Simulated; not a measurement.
A set of 12 reactions (redistribution), with CCSD(T)/CBS values in kJ/mol:

```csv
reaction,ΔE
`OP([SiH3])[SiH3]` + `[AlH2][GeH3]` → `O[P]([AlH2])[SiH3]` + `[SiH3][GeH3]`,-17.4
`[OH][Ga]([OH])[O][SiH3]` + `[CH3][Al]([OH])[OH]` → `[OH][Al]([OH])[SiH3]` + `C[O][Ga]([OH])[OH]`,200.0
`F[Si]1(F)CS1` + `F[CH]([AlH2])[SiH3]` → `F[Si]1([SiH3])CS1` + `F[CH](F)[AlH2]`,176.9
`B[SiH](Cl)[SnH3]` + `NBN` → `[NH2][SnH3]` + `B[SiH](Cl)BN`,135.0
`[NH2][Al]([F])[Cl]` + `[SiH3]OBCl` → `[NH2][Al]([F])[O][SiH3]` + `ClBCl`,58.3
`[NH2][GaH][BH][SiH3]` + `[GaH3]` → `[NH2][GaH2]` + `[SiH3][BH][GaH2]`,-7.8
`CB(O)[SeH]` + `NC[SeH]` → `NB(O)[SeH]` + `CC[SeH]`,-124.4
`[NH2][Al]([F])[Cl]` + `[CH3][AlH][O][SiH3]` → `[NH2][AlH][Cl]` + `F[CH2][AlH][O][SiH3]`,304.9
`C[B](C)[GeH3]` + `CB1O[SiH]1N` → `CB1O[SiH]1[GeH3]` + `CB(C)N`,-90.9
`[CH3][GeH2][CH2]Cl` + `C[O][GeH2][OH]` → `C[O][GeH2][CH3]` + `[OH][GeH2][CH2]Cl`,3.4
`N[Si](N)(O)O[SiH3]` + `COB(F)Br` → `N[Si](N)(O)Br` + `COB(F)O[SiH3]`,-30.6
`N[SiH2][SiH](F)S` + `F[SiH2]S[SiH3]` → `N[SiH2][SiH](F)[SiH3]` + `F[SiH2]SS`,182.3
```

Isolated molecules relaxed with PBE0-D4/def2-TZVP; ΔE leaves out vibrations. CCSD(T)/CBS adds triple-zeta CCSD(T) − MP2 to the extrapolated MP2 energy (def2 sets, frozen cores). This one scheme is used for every species. Functionals use def2-TZVPP. B3LYP here is the variant with VWN-RPA as its local correlation; programs differ in this. Elements past krypton have def2 core potentials. For Br, Ga, Ge, Se, Sn outer-core shells are correlated without core-valence functions, which leaves a few kJ/mol of doubt a bond. Scalar relativity is left out up to krypton. Each species was taken in one conformer, which may not be the lowest. Close contacts that the SMILES don't draw, and that count in the energies: Al···F 1.96 Å in `F[CH](F)[AlH2]`.

Problem. Give the mean, mean absolute and largest difference (level minus CCSD(T)/CBS, kJ/mol) for: PBE-D4, r2SCAN-D4, PBE0-D4, B3LYP-D4, ωB97X-V, ωB97M-V, B2PLYP, PBE, PBE0, B3LYP, SCS-MP2/def2-TZVPP, CCSD/def2-TZVPP, HF/def2-QZVPP, CCSD/CBS(def2). (An estimate is asked.)

Solution. Computed: 
```json
{"level": "PBE-D4", "mean": "-7.5", "mean absolute": "12.6", "largest": "-30.8"}
{"level": "r2SCAN-D4", "mean": "-2.1", "mean absolute": "5.0", "largest": "-15.6"}
{"level": "PBE0-D4", "mean": "-4.4", "mean absolute": "7.7", "largest": "-18.9"}
{"level": "B3LYP-D4", "mean": "-3.5", "mean absolute": "4.0", "largest": "-13.1"}
{"level": "ωB97X-V", "mean": "-4.2", "mean absolute": "5.1", "largest": "-15.7"}
{"level": "ωB97M-V", "mean": "-0.4", "mean absolute": "2.8", "largest": "-10.8"}
{"level": "B2PLYP", "mean": "-1.7", "mean absolute": "1.8", "largest": "-4.8"}
{"level": "PBE", "mean": "-8.4", "mean absolute": "13.4", "largest": "-31.0"}
{"level": "PBE0", "mean": "-5.2", "mean absolute": "8.1", "largest": "-19.6"}
{"level": "B3LYP", "mean": "-4.9", "mean absolute": "5.2", "largest": "-13.0"}
{"level": "SCS-MP2/def2-TZVPP", "mean": "1.2", "mean absolute": "3.7", "largest": "8.3"}
{"level": "CCSD/def2-TZVPP", "mean": "-0.9", "mean absolute": "2.3", "largest": "-11.8"}
{"level": "HF/def2-QZVPP", "mean": "-2.2", "mean absolute": "10.3", "largest": "-52.2"}
{"level": "CCSD/CBS(def2)", "mean": "0.2", "mean absolute": "2.0", "largest": "-7.9"}
```

The largest T1 diagnostic in the set is 0.015, for `[NH2][GaH][BH][SiH3]` (customary mark 0.02).

CCSD(T)/CBS is a level of theory with its own doubt, and the functionals carry their triple-zeta basis error, so these figures describe this set and don't rank the functionals.

Wall times of runs on species here (4 to 14 atoms): PBE-D4/def2-TZVPP single point (47 runs), 0.4 to 4.9 s each on 2 to 4 threads, plus one NVIDIA H100 GPU for one of the runs; B3LYP-D4/def2-TZVPP single point (47 runs), 0.6 to 18 s each on 2 to 4 threads, plus one NVIDIA H100 GPU for one of the runs; B97M-V/def2-TZVPP single point (37 runs), 1 to 18 s each on 2 to 4 threads; CCSD(T)/def2-QZVPP single point (5 runs), 5 to 34 s each on 2 to 4 threads, plus one NVIDIA H100 GPU for 3 of the runs; PBE0-D4/def2-TZVP relaxation (47 runs), 2.3 s to 3 min each on 2 to 4 threads, plus one NVIDIA H100 GPU for 3 of the runs; PBE0-D4/def2-TZVP vibrational analysis (37 runs), 11 s to 8.5 min each on 2 to 4 threads. They ran on various AMD EPYC, Arm Neoverse and Intel Xeon processors (where recorded). Some hosts and some GPUs were shared, so the times are rough. The program was a development build.
